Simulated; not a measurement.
Species: Pa LXXX. Configuration: [Ne] 3s2. Calculated with a radial shooting solver on a logarithmic mesh with Libxc functionals: scalar-relativistic Kohn-Sham, PBE, spin-unpolarised, spherical densities, point nucleus.

Unscreened Slater integrals over Kohn-Sham orbitals (cm^-1).

integral,value
"F0(3s,3s)",1414800
"F0(3s,2p)",1843400
"G1(3s,2p)",199490
"F0(3s,2s)",1821300
"G0(3s,2s)",162640
"F0(3s,1s)",2169200
"G0(3s,1s)",125000
"F0(2p,2p)",3755900
"F2(2p,2p)",1767000
"F0(2p,2s)",3569000
"G1(2p,2s)",2075600
"F0(2p,1s)",5145600
"G1(2p,1s)",970050
"F0(2s,2s)",3459000
"F0(2s,1s)",4952300
"G0(2s,1s)",535930
"F0(1s,1s)",1.5220e+07

Cost: the calculation behind this took 0.06 s (wall time) on one thread (processor not recorded).
